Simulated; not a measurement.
Results of a calculation; reference values are marked as such.
All-electron atom: neutral samarium in [Xe] 4f6 6s2 (the NIST ground configuration). Code: a radial shooting solver on a logarithmic mesh with Libxc functionals. Model: scalar-relativistic Kohn-Sham, PBE, spin-unpolarised, spherical densities, point nucleus.

Local quantities along the radius. ELF = 1/(1 + alpha^2) is the electron localisation function; alpha = (tau - tau_W)/tau_unif compares the Pauli kinetic energy density with that of the uniform gas. tau is taken from the large components.

```
   r/bohr * ELF (the largest magnitude, 0.999, reaches the edge; | marks zero)
 0.001533 |                                                      *
   0.0018 |                                                      *
 0.002129 |                                                      *
 0.002498 |                                                      *
 0.002932 |                                                      *
  0.00344 |                                                      *
 0.004037 |                                                      *
 0.004738 |                                                      *
  0.00556 |                                                      *
 0.006524 |                                                      *
 0.007656 |                                                      *
 0.008985 |                                                      *
  0.01063 |                                                     *
  0.01247 |                                                    *
  0.01464 |                                                   *
  0.01718 |                                               *
  0.02016 |                                        *
  0.02365 |                              *
  0.02776 |                     *
  0.03257 |                 *
  0.03823 |                   *
  0.04486 |                         *
  0.05264 |                                 *
  0.06227 |                                       *
  0.07308 |                                        *
  0.08576 |                                    *
   0.1006 |                          *
   0.1181 |                   *
   0.1386 |                   *
   0.1626 |                           *
   0.1909 |                                     *
    0.224 |                                        *
   0.2628 |                                    *
   0.3109 |                    *
   0.3649 |           *
   0.4282 |                  *
   0.5025 |                                  *
   0.5897 |                                       *
    0.692 |                                    *
    0.812 |                          *
   0.9529 |                 *
    1.118 |                 *
    1.312 |                         *
     1.54 |                                 *
    1.822 |                                *
    2.138 |                      *
    2.509 |          *
    2.944 |     *
    3.455 |         *
    4.054 |                           *
    4.758 |                                             *
    5.583 |                                                   *
    6.552 |                                                    *
    7.689 |                                                   *
    9.096 |                                               *
    10.67 |                               *
    12.53 |      *
```

On this mesh the ELF has minima near r = 0.033, 0.12, 0.36, 0.95, 2.9 bohr, which separate the shells, and maxima near 0.073 (0.74), 0.22 (0.75), 0.59 (0.73), 1.5 (0.61), 6.6 (0.96).

Self-consistent cycle (total energy in hartree, residual of the potential): 1: -10426.76353, 3e+00; 2: -10427.03324, 2e+00; 3: -10427.18065, 3e-01; 4: -10427.20974, 1e-01; 5: -10427.21204, 1e-02; 6: -10427.21261, 5e-03; 7: -10427.21259, 9e-04; 8: -10427.21258, 5e-04; 9: -10427.21258, 4e-05; 10: -10427.21258, 6e-06; 11: -10427.21258, 1e-07; 12: -10427.21258, 3e-07; 13: -10427.21258, 4e-09.

Timing: the run behind this needed 0.14 s (wall time) on one thread (processor not recorded).
